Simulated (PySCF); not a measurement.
## (CF3)3COH: full NMR table

```yaml
Formula: C4HF9O
SMILES: OC(C(F)(F)F)(C(F)(F)F)C(F)(F)F
InChI: InChI=1S/C4HF9O/c5-2(6,7)1(14,3(8,9)10)4(11,12)13/h14H
Point_group_of_the_computed_structure: C1
Degrees_of_unsaturation: 0
Carbon_signals: 2
Proton_signals: 1
```

Bonds (- single, = double, # triple, : aromatic): O1-C2 1.383 Å, C2-C3 1.559 Å, C3-F4 1.326 Å, C3-F5 1.327 Å, C3-F6 1.339 Å, C2-C7 1.559 Å, C7-F8 1.326 Å, C7-F9 1.339 Å, C7-F10 1.327 Å, C2-C11 1.555 Å, C11-F12 1.332 Å, C11-F13 1.326 Å, C11-F14 1.325 Å. O1 carries H15.

Method: coordinates at the GFN2-xTB level, PBE0/pcSseg-1 with gauge-including orbitals, in PySCF 2.14 (averaged over atoms made equivalent by symmetry, fast rotation or ring inversion, no solvent, non-relativistic Hamiltonian, one computed conformer).

Chemical shifts δ = σref − σ; 1H (σ = 31.72 ppm) and 13C (σ = 186.93 ppm) vs TMS; CFCl3 for 19F (σ = 170.95 ppm); H2O for 17O (σ = 336.08 ppm), all at this level.

```tsv
carbon	δC, type	δH (multiplicity)	HMBC from (2–3 bonds)	span of the C tensor (ppm)
C2	79.2, C	–	–	21
C3/C7/C11	129.7, C	–	–	12
```

Other nuclei:
| atoms | nucleus | environment | δ (ppm) | σ (ppm) |
| --- | --- | --- | --- | --- |
| H15 | 1H | hydrogen on an alcohol oxygen | 3.02 | 28.69 |
| F4/F5/F6/F8/F9/F10/F12/F13/F14 | 19F | fluorine of a CF3 group | -87.2 | 258.1 |
| O1 | 17O | alcohol oxygen | 40.4 | 295.7 |

Carbon types of the structure: 4 × C, leaving 1 H on heteroatoms. δC 129.7: CF3 carbon; 3 electronegative neighbours deshield it. δC 79.2: fully substituted sp3 carbon bonded to O; the inductive effect lowers its shielding. δH 3.02: hydrogen on an alcohol oxygen; exchangeable; this is the value without hydrogen bonding to other molecules.

OH and NH positions are those of a molecule without intermolecular hydrogen bonds; in solution they move with solvent, concentration and temperature, and exchange usually removes their couplings. Splittings by 19F in the carbon and heteronuclear signals aren't shown, as no couplings were computed. Shifts are as computed. Against solution values, carbons near 30 ppm lie about +3 ppm off and those near 130 ppm about +5 ppm. Of 1211 compounds with measured shifts, 218 miss one by over three times the rms of a fit or turn the order of signals round; such compounds aren't used in these exercises. Unscaled 19F shifts against computed CFCl3 carry errors that often reach 10 to 50 ppm. Experimental scales use liquid or dissolved standards, which lie at an offset from isolated H2O (liquid H2O: subtract about 36 ppm).

Time and hardware: the PBE0/pcSseg-1 NMR shielding run behind this (15 atoms in its input) took 56 s of wall time on one thread (processor not recorded).
